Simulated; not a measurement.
Reactions of `[CH3][AlH][O][SiH](F)F`.

Gas-phase electronic energies from the program, PBE0-D4/def2-TZVP geometries. CCSD(T)/CBS is the MP2 limit (def2-TZVPP, def2-QZVPP) plus CCSD(T) − MP2 in def2-TZVPP, frozen cores. This one scheme is used for every species, atoms too. For atomizations the MP2-based limit and the directly extrapolated one differ by several kJ/mol either way, and by 10 to 25 for some Ge, Se and Sn compounds, so smaller differences from it don't rank the levels. DFT in def2-TZVPP. Open shells (•) are unrestricted, without spin–orbit coupling. Spin–orbit coupling would lower the free atoms: a little for Al, C, F, O, Si. For Ge outer-core shells are correlated without core-valence functions, so the limit isn't a true one: a few kJ/mol of doubt a bond, and 10 to 20 or more in all where bonds break to atoms. Scalar relativity is left out up to krypton. One conformer a species, not always the lowest.

```
                                                                                   reaction  B2PLYP (kJ/mol)  MP2/CBS(def2) (kJ/mol)  ωB97X-V (kJ/mol)  r2SCAN-D4 (kJ/mol)
  `[CH3][AlH][O][SiH](F)F` + `BN[SiH2][SiH3]` → `BN[SiH](F)F` + `[CH3][AlH][O][SiH2][SiH3]`               20                      19                17                  18
              `[CH3][AlH][O][SiH](F)F` + `FC[SiH3]` → `FC[SiH](F)F` + `[CH3][AlH][O][SiH3]`               39                      40                38                  41
          `[CH3][AlH][O][SiH](F)F` + `[OH][GeH3]` → `F[SiH](F)[O][GeH3]` + `[CH3][AlH][OH]`                7                       7                 7                   8
                               `[CH3][AlH][O][SiH](F)F` → Al• + C• + 2 F• + 5 H• + O• + Si•             4297                    4476              4346                4348
             `[CH3][AlH][O][SiH](F)F` + `O[SiH2]O` → `O[SiH2]O[SiH](F)F` + `[CH3][AlH][OH]`               13                      13                13                  13
                   `[CH3][AlH][O][SiH](F)F` + silanol → `[CH3][AlH2]` + `O[SiH2]O[SiH](F)F`               49                      48                45                  48
                              `[CH3][AlH][O][SiH](F)F` + H₂ → `F[SiH2]F` + `[CH3][AlH][OH]`              130                     138               130                 137
    `[CH3][AlH][O][SiH](F)F` + `O[SiH2][SiH3]` → `[CH3][AlH][O][SiH2][SiH3]` + `O[SiH](F)F`                5                       3                 3                   3
`[CH3][AlH][O][SiH](F)F` + `CO[SiH2]S[SiH3]` → `CO[SiH2]S[SiH](F)F` + `[CH3][AlH][O][SiH3]`               39                      41                37                  39
                       `[CH3][AlH][O][SiH](F)F` + `C=N` → `C=N[SiH](F)F` + `[CH3][AlH][OH]`               96                      95                95                  94
```

Question: Give the CCSD(T)/CBS values in the same order. (Best estimate.)

Answer: The calculation gave: 19, 41, 7, 4364, 13, 46, 135, 4, 41, 98 kJ/mol.

Largest T1 diagnostic: 0.018, for Al•.

Wall times of runs on species here (2 to 14 atoms): PBE0-D4/def2-TZVPP single point (22 runs), 0.05 to 6 s each on 2 to 4 threads, plus one NVIDIA H100 GPU for one of the runs; r2SCAN-D4/def2-TZVPP single point (22 runs), 0.2 to 8.5 s each on 2 to 4 threads, plus one NVIDIA H100 GPU for one of the runs; MP2/def2-QZVPP single point (17 runs), 4 to 41 s each on 2 to 4 threads, plus one NVIDIA H100 GPU for one of the runs; CCSD(T)/def2-QZVPP single point (5 runs), 0.15 s to 6.2 min each on 2 to 4 threads; CCSD(T)/def2-TZVPP single point (22 runs), 0.1 s to 18 min each on 2 to 4 threads, plus one NVIDIA H100 GPU for 2 of the runs; PBE0-D4/def2-TZVP vibrational analysis (18 runs), 0.15 s to 3.7 min each on 2 to 4 threads. They ran on various AMD EPYC, Arm Neoverse and Intel Xeon processors (where recorded). Some hosts and some GPUs were shared with other jobs. The program was a development build.
